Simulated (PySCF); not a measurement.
PySCF input (M06-2X/def2-TZVPD):

```python
from pyscf import gto, scf, dft

mol = gto.M(
    atom='''
    S    -0.00000000   -0.00000000   -0.95276010
    S     0.00000000    0.00000000    0.95276010
    ''',
    basis='def2-tzvpd',
    charge=0,
    spin=2,
    symmetry='D2h',
    verbose=4,
)

mf = dft.UKS(mol, xc='m062x').density_fit(auxbasis='def2-universal-jkfit')
mf.grids.level = 4
mf.conv_tol = 1e-9
mf.max_cycle = 100
mf.max_memory = 1500
mf.kernel()
if not mf.converged:
    mf = mf.newton()
    mf.kernel(mf.make_rdm1())
mf.analyze()
```

Output:

```
PySCF version 2.14.0

[INPUT] verbose = 4
[INPUT] num. atoms = 2
[INPUT] num. electrons = 32
[INPUT] charge = 0
[INPUT] spin (= nelec alpha-beta = 2S) = 2
[INPUT] symmetry D2h subgroup None
[INPUT] Mole.unit = angstrom
[INPUT] Symbol           X                Y                Z      unit          X                Y                Z       unit  Magmom
[INPUT]  1 S      0.000000000000   0.000000000000  -0.952760100000 AA    0.000000000000   0.000000000000  -1.800455651413 Bohr   0.0
[INPUT]  2 S      0.000000000000   0.000000000000   0.952760100000 AA    0.000000000000   0.000000000000   1.800455651413 Bohr   0.0

nuclear repulsion = 71.0931146232509
point group symmetry = Dooh, use subgroup D2h
symmetry origin: [0. 0. 0.]
symmetry axis x: [1. 0. 0.]
symmetry axis y: [0. 1. 0.]
symmetry axis z: [0. 0. 1.]
num. orbitals of irrep Ag = 20
num. orbitals of irrep B1g = 4
num. orbitals of irrep B2g = 11
num. orbitals of irrep B3g = 11
num. orbitals of irrep Au = 4
num. orbitals of irrep B1u = 20
num. orbitals of irrep B2u = 11
num. orbitals of irrep B3u = 11
number of shells = 32
number of NR pGTOs = 144
number of NR cGTOs = 92
basis = def2-tzvpd
ecp = {}

******** <class 'pyscf.df.df_jk.DFSymAdaptedUKS'> ********
method = DFSymAdaptedUKS
initial guess = minao
damping factor = 0
level_shift factor = 0
DIIS = <class 'pyscf.scf.diis.CDIIS'>
diis_start_cycle = 1
diis_space = 8
diis_damp = 0
SCF conv_tol = 1e-09
SCF conv_tol_grad = None
SCF max_cycles = 100
direct_scf = False
number electrons alpha = 17  beta = 15
XC library pyscf.dft.libxc version 7.1.2
    S. Lehtola, C. Steigemann, M. J. T. Oliveira, and M. A. L. Marques,  SoftwareX 7, 1–5 (2018)
XC functionals = m062x
    Y. Zhao and D. G. Truhlar,  Theor. Chem. Acc. 120, 215 (2008)
    Y. Zhao and D. G. Truhlar,  Theor. Chem. Acc. 120, 215 (2008)
radial grids:
    Treutler-Ahlrichs [JCP 102, 346 (1995); DOI:10.1063/1.469408] (M4) radial grids

becke partition: Becke, JCP 88, 2547 (1988); DOI:10.1063/1.454033
pruning grids: <function nwchem_prune>
grids dens level: 4
symmetrized grids: D2h
atomic radii adjust function: <function treutler_atomic_radii_adjust>
[...]
beta  HOMO (B3u) = -0.379686005955  LUMO (B3g) = -0.105562435771532
  HOMO = -0.300919123067  LUMO = -0.105562435772  gap/eV = 5.31593
Extra cycle  E= -796.356334995025  delta_E= -5e-12  |g|= 5.75e-07  |ddm|= 2.75e-06
converged SCF energy = -796.356334995025  <S^2> = 2.0125258  2S+1 = 3.008339
**** SCF Summaries ****
Total Energy =                        -796.356334995024667
Nuclear Repulsion Energy =              71.093114623250912
One-electron Energy =                -1241.100366445582949
Two-electron Energy =                  373.650916827307412
Two-electron Coulomb Energy =          424.979949717102045
DFT Exchange-Correlation Energy =      -51.329032889794618
HOMO-LUMO gap [eV] =                     5.315926229594036
Wave-function symmetry = B1g
alpha occupancy for each irrep:     Ag  B1g  B2g  B3g   Au  B1u  B2u  B3u
                                     5    0    2    2    0    4    2    2
beta  occupancy for each irrep:     Ag  B1g  B2g  B3g   Au  B1u  B2u  B3u
                                     5    0    1    1    0    4    2    2
**** MO energy ****
alpha MO #1 (B1u #1), energy= -89.9610415070207 occ= 1
alpha MO #2 (Ag #1), energy= -89.961027447474 occ= 1
alpha MO #3 (Ag #2), energy= -8.31336024564939 occ= 1
alpha MO #4 (B1u #2), energy= -8.31314396726978 occ= 1
alpha MO #5 (B2u #1), energy= -6.23574623726105 occ= 1
alpha MO #6 (B3u #1), energy= -6.23574623726106 occ= 1
alpha MO #7 (B2g #1), energy= -6.23571253107687 occ= 1
alpha MO #8 (B3g #1), energy= -6.23571253107686 occ= 1
alpha MO #9 (Ag #3), energy= -6.2313837504289 occ= 1
alpha MO #10 (B1u #3), energy= -6.230688559184 occ= 1
alpha MO #11 (Ag #4), energy= -0.930291322551078 occ= 1
alpha MO #12 (B1u #4), energy= -0.716398924168153 occ= 1
alpha MO #13 (Ag #5), energy= -0.459560312443237 occ= 1
alpha MO #14 (B2u #2), energy= -0.442876115347067 occ= 1
alpha MO #15 (B3u #2), energy= -0.442876115347065 occ= 1
alpha MO #16 (B2g #2), energy= -0.300919123067317 occ= 1
alpha MO #17 (B3g #2), energy= -0.300919123067317 occ= 1
alpha MO #18 (B1u #5), energy= 0.001903843955958 occ= 0
alpha MO #19 (B2u #3), energy= 0.0393800641501318 occ= 0
alpha MO #20 (B3u #3), energy= 0.0393800641501336 occ= 0
alpha MO #21 (Ag #6), energy= 0.042822375772662 occ= 0
alpha MO #22 (B1u #6), energy= 0.0548006962856142 occ= 0
alpha MO #23 (Ag #7), energy= 0.0579806840476392 occ= 0
alpha MO #24 (B2g #3), energy= 0.0607667576178432 occ= 0
alpha MO #25 (B3g #3), energy= 0.0607667576178716 occ= 0
alpha MO #26 (Ag #8), energy= 0.13000391331499 occ= 0
alpha MO #27 (B1g #1), energy= 0.130004403303796 occ= 0
alpha MO #28 (B2u #4), energy= 0.180504939832863 occ= 0
alpha MO #29 (B3u #4), energy= 0.180504939832867 occ= 0
alpha MO #30 (B1u #7), energy= 0.181492636464544 occ= 0
alpha MO #31 (Ag #9), energy= 0.224104958091186 occ= 0
alpha MO #32 (B1u #8), energy= 0.233197577579389 occ= 0
alpha MO #33 (Au #1), energy= 0.233198198988519 occ= 0
alpha MO #34 (B1u #9), energy= 0.269424783884496 occ= 0
alpha MO #35 (B2g #4), energy= 0.280321091556807 occ= 0
alpha MO #36 (B3g #4), energy= 0.280321091556811 occ= 0
alpha MO #37 (B2u #5), energy= 0.37072702408255 occ= 0
alpha MO #38 (B3u #5), energy= 0.370727024082552 occ= 0
alpha MO #39 (Ag #10), energy= 0.418266255874475 occ= 0
alpha MO #40 (B2u #6), energy= 0.448966658340822 occ= 0
alpha MO #41 (B3u #6), energy= 0.448966658340824 occ= 0
alpha MO #42 (B1g #2), energy= 0.468848974019287 occ= 0
alpha MO #43 (Ag #11), energy= 0.468852298613125 occ= 0
alpha MO #44 (B2g #5), energy= 0.546006228999488 occ= 0
alpha MO #45 (B3g #5), energy= 0.546006228999421 occ= 0
alpha MO #46 (B1u #10), energy= 0.55261329513625 occ= 0
alpha MO #47 (Au #2), energy= 0.554925763965082 occ= 0
alpha MO #48 (B1u #11), energy= 0.554927944695385 occ= 0
alpha MO #49 (Ag #12), energy= 0.584115396998516 occ= 0
alpha MO #50 (B2g #6), energy= 0.685892946463179 occ= 0
alpha MO #51 (B3g #6), energy= 0.685892946463179 occ= 0
alpha MO #52 (Ag #13), energy= 0.730804883982248 occ= 0
alpha MO #53 (B1u #12), energy= 0.798544183781011 occ= 0
alpha MO #54 (B1u #13), energy= 1.15035880605912 occ= 0
alpha MO #55 (B1g #3), energy= 1.45389075046729 occ= 0
alpha MO #56 (Ag #14), energy= 1.4538944850289 occ= 0
alpha MO #57 (Ag #15), energy= 1.49595098005122 occ= 0
alpha MO #58 (B2u #7), energy= 1.51613792132846 occ= 0
alpha MO #59 (B3u #7), energy= 1.51613792132846 occ= 0
alpha MO #60 (Ag #16), energy= 1.58575087565337 occ= 0
alpha MO #61 (B1g #4), energy= 1.58581895684982 occ= 0
alpha MO #62 (B2u #8), energy= 1.59691736181556 occ= 0
alpha MO #63 (B3u #8), energy= 1.59691736181556 occ= 0
alpha MO #64 (B1u #14), energy= 1.61487083408454 occ= 0
alpha MO #65 (Au #3), energy= 1.61493681562153 occ= 0
alpha MO #66 (B2g #7), energy= 1.62797467839435 occ= 0
alpha MO #67 (B3g #7), energy= 1.62797467839435 occ= 0
alpha MO #68 (B1u #15), energy= 1.66824711965723 occ= 0
alpha MO #69 (B2g #8), energy= 1.68949319574812 occ= 0
alpha MO #70 (B3g #8), energy= 1.68949319574812 occ= 0
alpha MO #71 (B2u #9), energy= 1.70950970819518 occ= 0
alpha MO #72 (B3u #9), energy= 1.70950970819518 occ= 0
alpha MO #73 (B2u #10), energy= 1.82691918023213 occ= 0
alpha MO #74 (B3u #10), energy= 1.82691918023213 occ= 0
alpha MO #75 (Ag #17), energy= 1.8493806466047 occ= 0
alpha MO #76 (B2g #9), energy= 1.93104623690569 occ= 0
alpha MO #77 (B3g #9), energy= 1.93104623690566 occ= 0
alpha MO #78 (Au #4), energy= 1.93159752959561 occ= 0
alpha MO #79 (B1u #16), energy= 1.93161138278798 occ= 0
alpha MO #80 (B1u #17), energy= 2.00209991254501 occ= 0
alpha MO #81 (Ag #18), energy= 2.49620045615834 occ= 0
alpha MO #82 (B2g #10), energy= 2.50793784702879 occ= 0
alpha MO #83 (B3g #10), energy= 2.5079378470288 occ= 0
alpha MO #84 (B1u #18), energy= 2.98780775894805 occ= 0
alpha MO #85 (B2u #11), energy= 8.88064056665761 occ= 0
alpha MO #86 (B3u #11), energy= 8.88064056665762 occ= 0
alpha MO #87 (B2g #11), energy= 9.00689581175866 occ= 0
alpha MO #88 (B3g #11), energy= 9.00689581175864 occ= 0
alpha MO #89 (Ag #19), energy= 9.15725403343566 occ= 0
alpha MO #90 (B1u #19), energy= 9.28096251434826 occ= 0
alpha MO #91 (Ag #20), energy= 18.3745288286129 occ= 0
alpha MO #92 (B1u #20), energy= 19.1218843242148 occ= 0
beta  MO #1 (B1u #1), energy= -89.9504917176619 occ= 1
beta  MO #2 (Ag #1), energy= -89.9504793251934 occ= 1
beta  MO #3 (Ag #2), energy= -8.31002141701903 occ= 1
beta  MO #4 (B1u #2), energy= -8.30973799000681 occ= 1
beta  MO #5 (Ag #3), energy= -6.22837202378286 occ= 1
beta  MO #6 (B1u #3), energy= -6.22766191603883 occ= 1
beta  MO #7 (B2u #1), energy= -6.21941168664167 occ= 1
beta  MO #8 (B3u #1), energy= -6.21941168664167 occ= 1
beta  MO #9 (B2g #1), energy= -6.21935425244551 occ= 1
beta  MO #10 (B3g #1), energy= -6.21935425244551 occ= 1
[...]
```
